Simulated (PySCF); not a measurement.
Here is a job for PySCF.
```python
from pyscf import gto, scf, cc

mol = gto.M(
    atom='''
C    -0.01583438    0.01152779    1.49894858
C    -0.00222843    0.02374520    0.20492787
H    -0.02223869   -0.69129602    2.29786866
C     0.00269449    1.29161997   -0.60733811
H    -0.00662782    2.16401956    0.03942821
H     0.89090871    1.32760594   -1.23693731
H    -0.87224194    1.32254452   -1.25552371
C     0.01033407   -1.24161286   -0.64220029
H     0.00629703   -2.13018294   -0.01726348
H    -0.86735589   -1.25472468   -1.28612343
H     0.90146410   -1.24964698   -1.26747727
''',
    basis='3-21g',
    spin=1,
    verbose=5,
)

mf = scf.UHF(mol)
mf.kernel()

mycc = cc.CCSD(mf)
mycc.level_shift = 0.2
mycc.kernel()
et = mycc.ccsd_t()
print('E(CCSD(T)) = %.10f' % (mycc.e_tot + et))
mf.analyze()
```

**Question.** Estimate the SCF-reference dipole moment that CCSD(T)/3-21G (PySCF) returns for this input.

**Answer.** 0.73 D

**Question.** What SCF-reference HOMO energy does CCSD(T)/3-21G give?

**Answer.** -9.61 eV

**Question.** What total energy does CCSD(T)/3-21G give?

**Answer.** -155.0047 Eh

**Question.** What coupled-cluster correlation energy (without the perturbative part) does CCSD(T)/3-21G give?

**Answer.** -0.3889 Eh

**Question.** Give the nuclear repulsion energy at the level CCSD(T)/3-21G.

**Answer.** 112.5145 Eh

**Question.** Predict the SCF-reference <S^2> from CCSD(T)/3-21G.

**Answer.** 0.952

These values belong to the state on which the SCF converged, which isn't shown to be the lowest.
